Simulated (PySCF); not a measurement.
# Computed structure and properties of Ho(CN)3

System: Ho(CN)3 (singlet in the valence; each metal's 4f electrons, 10 of them, lie in its core potential, out of spins and levels); start: template (D3h). Method: PySCF 2.14.0, RKS PBE0, Ho lcecp-1-SVP with ECP56, C def2-SVP, N def2-SVP; non-relativistic Hamiltonian with scalar-relativistic core potentials where named; density fitting; no spin-orbit coupling.

Input of the relaxation:

```python
mol = gto.M(atom='''
Ho    -0.00000    -0.00000     0.00000
C      2.42725    -0.00004    -0.00000
N      3.59722    -0.00006    -0.00000
C     -1.21359     2.10208     0.00000
N     -1.79856     3.11531     0.00000
C     -1.21366    -2.10204    -0.00000
N     -1.79866    -3.11525    -0.00000''',
    basis={'Ho': 'lcecp-1-SVP', 'C': 'def2-SVP', 'N': 'def2-SVP'},
    ecp={'Ho': 'lcecp-1-SVP'},
    charge=0, spin=0)
mf = dft.RKS(mol, xc='PBE0')
mf.grids.atom_grid = (50, 194)  # f atoms: unpruned, at least (60, 302)
mf = mf.density_fit()  # fitting sets: Ho AutoAux, C def2-universal-JKFIT, N def2-universal-JKFIT
mf.conv_tol = 1e-08; mf.max_cycle = 55
mf.kernel(dm0)  # dm0: converged density of the start geometry
# quasi-Newton relaxation in Cartesian coordinates to a largest gradient under 0.00045 Eh/bohr, steps kept in the point group
```

Run from Python with OMP_NUM_THREADS=2; the lines above give its settings. Where DIIS fails, smearing, a level shift and second-order steps follow.
It took 28 s on 2 threads of Arm Neoverse V1 (shared host), from the converged density of the start.

Course of the relaxation:

| step | energy above end (eV) | largest force component within the symmetry (eV/Å) |
| --- | --- | --- |
| 0 | 0.1478 | 0.513 |
| 1 | 0.0466 | 0.706 |
| 2 | 0.0103 | 0.910 |
| 3 | 0.0008 | 0.246 |
| 4 | 0.0000 | 0.025 |
| 5 | 0.0000 | 0.003 |

Relaxed geometry (D3h):

```xyz
7

Ho    0.0000    0.0000    0.0000
C     2.3332    0.0000    0.0000
N     3.4995   -0.0001    0.0000
C    -1.1665    2.0206    0.0000
N    -1.7497    3.0307    0.0000
C    -1.1666   -2.0206    0.0000
N    -1.7498   -3.0307    0.0000
```

```tsv
contact	Å
Ho1–C2 (CN)	2.333
Ho1–C4 (CN)	2.333
Ho1–C6 (CN)	2.333
```

On the finer grid (75, 302):

The HOMO is -9.89 eV. The LUMO is -3.73 eV and the dipole about the centre of mass is 0.00 D. The set of Mulliken populations of Ho1 outside the core potential is s 2.31, p 6.25, d 1.00, f 0.03. The D3(BJ) dispersion energy (not in the energies) is -0.150 eV.

| atom | Mulliken (e) | Löwdin (e) | spin (e) |
| --- | --- | --- | --- |
| Ho1 | 1.41 | 0.85 | 0.00 |
| C2 | -0.38 | -0.27 | 0.00 |
| N3 | -0.09 | -0.01 | 0.00 |
| C4 | -0.38 | -0.27 | 0.00 |
| N5 | -0.09 | -0.01 | 0.00 |
| C6 | -0.38 | -0.27 | 0.00 |
| N7 | -0.09 | -0.01 | 0.00 |

The 4f levels lie in the core potential and are missing. Their spin isn't counted.

On the grid (50, 194), as all that follows. Harmonic modes: a minimum within the noise of the softest modes; lowest 7 cm⁻¹ (negative: unstable), highest 2288 cm⁻¹, zero-point energy 0.560 eV.

Taking off one CN (charge -1, singlet; the rest: singlet) in vacuum, both parts rigid, costs 9.00 eV; the small basis without counterpoise inflates it. Most of it is the attraction of opposite charges; other ways to part are cheaper, and one spin state was tried for the rest.

Rigid scan of CN along the line from its metal:

| distance to C2 (Å) | energy (eV) |
| --- | --- |
| 2.03 | 0.728 |
| 2.13 | 0.285 |
| 2.23 | 0.063 |
| 2.33 | 0.000 |
| 2.43 | 0.050 |
| 2.53 | 0.177 |
| 2.73 | 0.573 |
| 3.03 | 1.308 |
| 3.43 | 2.272 |
| 3.93 | 3.262 |

One start shape was tried, so this needn't be the lowest isomer.

An lcecp potential fixes the number of 4f electrons, so in runs with it no electron can move into or out of that shell.
